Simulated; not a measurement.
Reactions of Cl4H2SiSn (`[Cl][SnH2][Si](Cl)(Cl)Cl`).

Gas-phase electronic energies from the program, PBE0-D4/def2-TZVP geometries. CBS: MP2 limit from def2 TZ/QZ plus the TZ coupled-cluster correction, frozen cores. This one scheme is used for every species, atoms too. Functionals use def2-TZVPP. No spin–orbit coupling; open shells (•) take unrestricted orbitals. Spin–orbit coupling would lower the free atoms: a little for Cl, Si; strongly for Sn. Elements past krypton have def2 core potentials. Bonds to I, Sn, Te are less sure, by a few kJ/mol each and by 10 to 20 or more in all where they break to atoms, as the def2 sets lack core-valence functions. Each species was taken in one conformer, which may not be the lowest.

```json
{"reaction": "`[Cl][SnH2][Si](Cl)(Cl)Cl` + `OB(F)F` → `FB(F)[Si](Cl)(Cl)Cl` + `[OH][SnH2][Cl]`", "CCSD(T)/CBS(def2) (kJ/mol)": "154"}
{"reaction": "`[Cl][SnH2][Si](Cl)(Cl)Cl` + silanol → `[SiH3][O][SnH2][Cl]` + trichlorosilane", "CCSD(T)/CBS(def2) (kJ/mol)": "?"}
{"reaction": "`[Cl][SnH2][Si](Cl)(Cl)Cl` + NH₃ → `[NH2][SnH2][Cl]` + trichlorosilane", "CCSD(T)/CBS(def2) (kJ/mol)": "18"}
{"reaction": "`[Cl][SnH2][Si](Cl)(Cl)Cl` + `CN[SiH2]Cl` → `[CH3][SnH2][Cl]` + `Cl[SiH2]N[Si](Cl)(Cl)Cl`", "CCSD(T)/CBS(def2) (kJ/mol)": "-124"}
{"reaction": "`[Cl][SnH2][Si](Cl)(Cl)Cl` + CH₃OH → `CO[Si](Cl)(Cl)Cl` + `[Cl][SnH3]`", "CCSD(T)/CBS(def2) (kJ/mol)": "-87"}
{"reaction": "`[Cl][SnH2][Si](Cl)(Cl)Cl` + `CI` → `C[Si](Cl)(Cl)Cl` + `[Cl][SnH2][I]`", "CCSD(T)/CBS(def2) (kJ/mol)": "?"}
{"reaction": "`[Cl][SnH2][Si](Cl)(Cl)Cl` + H₂Te → `Cl[Si](Cl)(Cl)[TeH]` + `[Cl][SnH3]`", "CCSD(T)/CBS(def2) (kJ/mol)": "?"}
{"reaction": "`[Cl][SnH2][Si](Cl)(Cl)Cl` + HCl → `[Cl][SnH2][Cl]` + trichlorosilane", "CCSD(T)/CBS(def2) (kJ/mol)": "-67"}
{"reaction": "`[Cl][SnH2][Si](Cl)(Cl)Cl` → `Cl[Si](Cl)Cl`• + `[Cl][SnH2]`•", "CCSD(T)/CBS(def2) (kJ/mol)": "293"}
{"reaction": "`[Cl][SnH2][Si](Cl)(Cl)Cl` → 4 Cl• + 2 H• + Si• + Sn•", "CCSD(T)/CBS(def2) (kJ/mol)": "2276"}
```

Problem. Fill in the missing values. (An estimate is asked.)

Solution. Computed: `[Cl][SnH2][Si](Cl)(Cl)Cl` + silanol → `[SiH3][O][SnH2][Cl]` + trichlorosilane: -22.1 kJ/mol; `[Cl][SnH2][Si](Cl)(Cl)Cl` + `CI` → `C[Si](Cl)(Cl)Cl` + `[Cl][SnH2][I]`: -153.1 kJ/mol; `[Cl][SnH2][Si](Cl)(Cl)Cl` + H₂Te → `Cl[Si](Cl)(Cl)[TeH]` + `[Cl][SnH3]`: -31.2 kJ/mol.

Largest T1 diagnostic: 0.015, for `[Cl][SnH2]`•.

Wall-clock times of runs on species here (2 to 10 atoms): PBE0-D4/def2-TZVPP single point (24 runs), 0.2 to 8 s each on 2 to 4 threads, plus one NVIDIA H100 GPU for 2 of the runs; PBE0-D4/def2-TZVP relaxation (24 runs), 0.65 s to 2.3 min each on 2 to 4 threads, plus one NVIDIA H100 GPU for 2 of the runs; CCSD(T)/def2-TZVPP single point (24 runs), 0.25 s to 8.3 min each on 2 to 4 threads, plus one NVIDIA H100 GPU for 3 of the runs; PBE0-D4/def2-TZVP vibrational analysis (21 runs), 1.5 s to 4.8 min each on 2 to 4 threads. They ran on various AMD EPYC, Arm Neoverse and Intel Xeon processors (where recorded). Some hosts and some GPUs were shared, and the program was a development build.
